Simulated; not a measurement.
Results of a calculation; reference values are marked as such.
Ne2+, configuration [He] 2s2 2p4.

Code: a radial shooting solver on a logarithmic mesh with Libxc functionals. Model: scalar-relativistic Kohn-Sham, PBE, spin-polarised, spherical densities, finite nucleus; open shells are filled with parallel spins first; Fermi nuclear charge, rms radius 3.0055 fm.

Energy parts (hartree):
part                      energy
total                 -126.68570
kinetic                126.72815
electron-nucleus      -293.45096
Hartree                 51.26341
exchange-correlation   -11.22631

Orbitals (lengths in bohr, moments of r in powers of bohr):
orbital,occ.,eigenvalue (hartree),<1/r>,<r>
1s up,1,-32.41193,9.623,0.1580
1s down,1,-32.33787,9.638,0.1577
2s up,1,-2.94133,1.772,0.8236
2s down,1,-2.77022,1.739,0.8377
2p up,3,-2.08821,1.653,0.8017
2p down,1,-1.91065,1.615,0.8269

The highest occupied level is 2p down at -51.991 eV. For comparison, the ionisation energy in NIST's Atomic Spectra Database is 63.423 eV (measured). In exact Kohn-Sham theory the highest level is minus the ionisation energy, but local and semilocal functionals leave it too shallow, through self-interaction and a potential that decays too fast; potentials with the right tail come closer.

Cost: the calculation behind this took 0.08 s on one thread (processor not recorded).
